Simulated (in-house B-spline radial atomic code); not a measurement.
**Th⁸⁺: [Xe] 4f14 5d10 6s2 6p2**

Computed with an all-electron radial atomic-structure program (B-spline basis): Dirac-Kohn-Sham PBE, spherical fractional occupations, Fermi nucleus of rms radius 5.7848 fm.

Screening seen three ways: the hydrogenic charge with the same mean radius, Z_r = [3n² - l(l+1)]/(2<r>), the one with the same energy, Z_e = n√(-2ε), and Slater's rules. Values are occupation-weighted means over j. An effective charge above Z reflects the relativistic contraction of the inner shells.

```json
{"shell": "1s", "electrons": "2", "ε (eV)": "-109760", "<r> (bohr)": "0.01411", "Z_r": "106.33", "Z_e": "89.82", "Slater": "89.70"}
{"shell": "2s", "electrons": "2", "ε (eV)": "-20412", "<r> (bohr)": "0.05847", "Z_r": "102.61", "Z_e": "77.47", "Slater": "85.85"}
{"shell": "2p", "electrons": "6", "ε (eV)": "-17401", "<r> (bohr)": "0.05409", "Z_r": "92.43", "Z_e": "71.53", "Slater": "85.85"}
{"shell": "3s", "electrons": "2", "ε (eV)": "-5186.7", "<r> (bohr)": "0.1521", "Z_r": "88.74", "Z_e": "58.57", "Slater": "78.75"}
{"shell": "3p", "electrons": "6", "ε (eV)": "-4330.5", "<r> (bohr)": "0.155", "Z_r": "80.65", "Z_e": "53.52", "Slater": "78.75"}
{"shell": "3d", "electrons": "10", "ε (eV)": "-3434.8", "<r> (bohr)": "0.1422", "Z_r": "73.84", "Z_e": "47.67", "Slater": "68.85"}
{"shell": "4s", "electrons": "2", "ε (eV)": "-1375", "<r> (bohr)": "0.3316", "Z_r": "72.38", "Z_e": "40.21", "Slater": "62.25"}
{"shell": "4p", "electrons": "6", "ε (eV)": "-1090.5", "<r> (bohr)": "0.3542", "Z_r": "64.93", "Z_e": "35.81", "Slater": "62.25"}
{"shell": "4d", "electrons": "10", "ε (eV)": "-759.53", "<r> (bohr)": "0.3707", "Z_r": "56.65", "Z_e": "29.89", "Slater": "50.85"}
{"shell": "4f", "electrons": "14", "ε (eV)": "-423.08", "<r> (bohr)": "0.3704", "Z_r": "48.60", "Z_e": "22.31", "Slater": "39.45"}
{"shell": "5s", "electrons": "2", "ε (eV)": "-375.59", "<r> (bohr)": "0.6969", "Z_r": "53.81", "Z_e": "26.27", "Slater": "32.35"}
{"shell": "5p", "electrons": "6", "ε (eV)": "-287.29", "<r> (bohr)": "0.7781", "Z_r": "46.91", "Z_e": "22.98", "Slater": "32.35"}
{"shell": "5d", "electrons": "10", "ε (eV)": "-183.09", "<r> (bohr)": "0.9171", "Z_r": "37.62", "Z_e": "18.34", "Slater": "18.85"}
{"shell": "6s", "electrons": "2", "ε (eV)": "-131.95", "<r> (bohr)": "1.443", "Z_r": "37.42", "Z_e": "18.69", "Slater": "13.65"}
{"shell": "6p", "electrons": "2", "ε (eV)": "-106.24", "<r> (bohr)": "1.652", "Z_r": "32.08", "Z_e": "16.77", "Slater": "13.65"}
```

The least bound orbital is 6p3/2 at -102.7 eV, and it is also the most diffuse (<r> = 1.699 bohr).

Spin-orbit splittings of the orbital energies (j = l + 1/2 above j = l - 1/2 when positive): 2p 3433 eV, 3p 786.2 eV, 3d 161.4 eV, 4p 202.7 eV, 4d 37.52 eV, 4f 9.573 eV, 5p 46.79 eV, 5d 7.029 eV, 6p 10.63 eV.

For the 1s electron the small component carries 12.1 % of the norm, the zero-frequency Breit interaction raises the level by 473.3 eV, self-energy by 320.7 eV, and vacuum polarisation lowers it by 77.42 eV.

Run time: the run behind this took 1.5 s of wall time on one thread (processor not recorded).
